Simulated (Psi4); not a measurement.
Psi4 was given this input:
```
memory 2 GB

molecule mol {
0 1
  C    -0.003583   -0.007268    1.449531
  C    -0.000314   -0.000637    0.127043
  H    -0.002796    0.903902    2.023744
  H    -0.007186   -0.924151    2.014567
  C     0.004712    1.267277   -0.672192
  H     0.005227    2.140049   -0.024851
  H     0.885835    1.305480   -1.312337
  H    -0.873056    1.309725   -1.316663
  C    -0.001358   -1.260473   -0.684882
  H    -0.005051   -2.139692   -0.046336
  H    -0.879304   -1.292232   -1.329725
  H     0.879587   -1.296478   -1.325398
}

set basis sto-3g
set reference rks

energy('pbe')
print_variables()
```

Question: Give the total energy at the level Psi4 1.11 with PBE/STO-3G.

Answer: -155.1024 Eh

Question: What is the computed dipole moment (PBE/STO-3G)?

Answer: 0.47 D

Question: Predict the number of basis functions from PBE/STO-3G.

Answer: 28
